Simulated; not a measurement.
The numbers below are computed, except where a source is named.
Task: The mean radii <r> (bohr) of the occupied orbitals of an atom or ion are listed with their occupations. Level of theory: scalar-relativistic Kohn-Sham, r2SCAN, spin-polarised, spherical densities, finite nucleus; meta-GGA in the generalised Kohn-Sham scheme; Fermi nuclear charge, rms radius of each element as measured or else 0.836 A^(1/3) + 0.57 fm (a radial shooting solver on a logarithmic mesh with Libxc functionals).

| orbital | occ. | <r> |
|---|---|---|
| 1s up | 1 | 0.01181 |
| 1s down | 1 | 0.01181 |
| 2s up | 1 | 0.04949 |
| 2s down | 1 | 0.04949 |
| 2p up | 3 | 0.04751 |
| 2p down | 3 | 0.04751 |
| 3s up | 1 | 0.1280 |
| 3s down | 1 | 0.1280 |
| 3p up | 3 | 0.1345 |
| 3p down | 3 | 0.1345 |
| 3d up | 5 | 0.1232 |
| 3d down | 5 | 0.1231 |
| 4s up | 1 | 0.2745 |
| 4s down | 1 | 0.2746 |
| 4p up | 3 | 0.2996 |
| 4p down | 3 | 0.2997 |
| 4d up | 5 | 0.3096 |
| 4d down | 5 | 0.3096 |
| 4f up | 7 | 0.2989 |
| 4f down | 7 | 0.2988 |
| 5s up | 1 | 0.5550 |
| 5s down | 1 | 0.5530 |
| 5p up | 3 | 0.6251 |
| 5p down | 3 | 0.6229 |
| 5d up | 5 | 0.7046 |
| 5d down | 5 | 0.7023 |
| 6s up | 1 | 1.074 |
| 6s down | 1 | 1.078 |
| 5f up | 6 | 0.8406 |
| 6p up | 1 | 1.224 |

Name the element and its charge. Open shells, if any, are filled with parallel spins first.

Result: Z = 101, mendelevium, charge +14: Md14+ in [Hg] 5f6 6p1. The 1s radius gives Z: for a bare nucleus <r> = (2 gamma + 1)/(2Z) with gamma = sqrt(1 - (Z/c)^2), 0.01164 bohr for Z = 101, and screening makes it slightly larger (0.01181 here). The occupations add up to 87, and the charge is Z minus that.

Cost: the calculation behind this needed 0.34 s of wall time on one thread (processor not recorded).
